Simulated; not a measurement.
The numbers below are computed, except where a source is named.
All-electron atom: Cm LXXVII in [Ar] 3d2. Level of theory: scalar-relativistic Kohn-Sham, LB94 model potential, spin-polarised, spherical densities, finite nucleus; open shells are filled with parallel spins first (spin-orbit coupling, left out, can overturn this in heavy ions); Fermi nuclear charge, rms radius 5.8153 fm (a radial shooting solver on a logarithmic mesh with Libxc functionals).

Normalised radial functions P(r) = r R(r), r in bohr:

| r | 2p up | 3p up | 3p down |
|---|---|---|---|
| 0.0006575 | 0.0241 | 0.0138 | 0.0137 |
| 0.0008291 | 0.0348 | 0.0199 | 0.0199 |
| 0.001046 | 0.0503 | 0.0287 | 0.0287 |
| 0.001319 | 0.0726 | 0.0414 | 0.0413 |
| 0.001663 | 0.1046 | 0.0596 | 0.0596 |
| 0.002097 | 0.1505 | 0.0857 | 0.0856 |
| 0.002645 | 0.2159 | 0.1229 | 0.1228 |
| 0.003336 | 0.3087 | 0.1754 | 0.1753 |
| 0.004207 | 0.4390 | 0.2489 | 0.2487 |
| 0.005305 | 0.6194 | 0.3502 | 0.3499 |
| 0.006744 | 0.8749 | 0.4923 | 0.4919 |
| 0.008505 | 1.2041 | 0.6731 | 0.6725 |
| 0.01073 | 1.6263 | 0.8999 | 0.8992 |
| 0.01353 | 2.1431 | 1.1675 | 1.1665 |
| 0.01706 | 2.7360 | 1.4538 | 1.4525 |
| 0.02151 | 3.3537 | 1.7101 | 1.7085 |
| 0.02713 | 3.9041 | 1.8536 | 1.8517 |
| 0.03421 | 4.2574 | 1.7692 | 1.7671 |
| 0.04315 | 4.2752 | 1.3354 | 1.3332 |
| 0.05441 | 3.8688 | 0.4846 | 0.4824 |
| 0.06862 | 3.0708 | -0.7082 | -0.7096 |
| 0.08654 | 2.0672 | -1.9601 | -1.9600 |
| 0.1091 | 1.1325 | -2.8345 | -2.8328 |
| 0.1376 | 0.4794 | -2.9632 | -2.9622 |
| 0.1736 | 0.1468 | -2.3322 | -2.3332 |
| 0.2189 | 0.0299 | -1.3528 | -1.3551 |
| 0.2761 | 0.0036 | -0.5487 | -0.5506 |
| 0.3482 | 0.0002 | -0.1440 | -0.1448 |
| 0.4391 | 0.0000 | -0.0221 | -0.0223 |
| 0.5537 | 0.0000 | -0.0017 | -0.0017 |
| 0.6983 | 0.0000 | -0.0001 | -0.0001 |

2p up: eigenvalue -26498 eV, 0 radial nodes, <r> = 0.0502 bohr, 90 % of the charge inside 0.0820 bohr. 3p up: eigenvalue -10726.8 eV, 1 radial node at r = 0.0601 bohr, <r> = 0.135 bohr, 90 % of the charge inside 0.201 bohr. 3p down: eigenvalue -10708.1 eV, 1 radial node at r = 0.0601 bohr, <r> = 0.135 bohr, 90 % of the charge inside 0.201 bohr.

The run behind this took 0.13 s of wall time on one thread (processor not recorded).
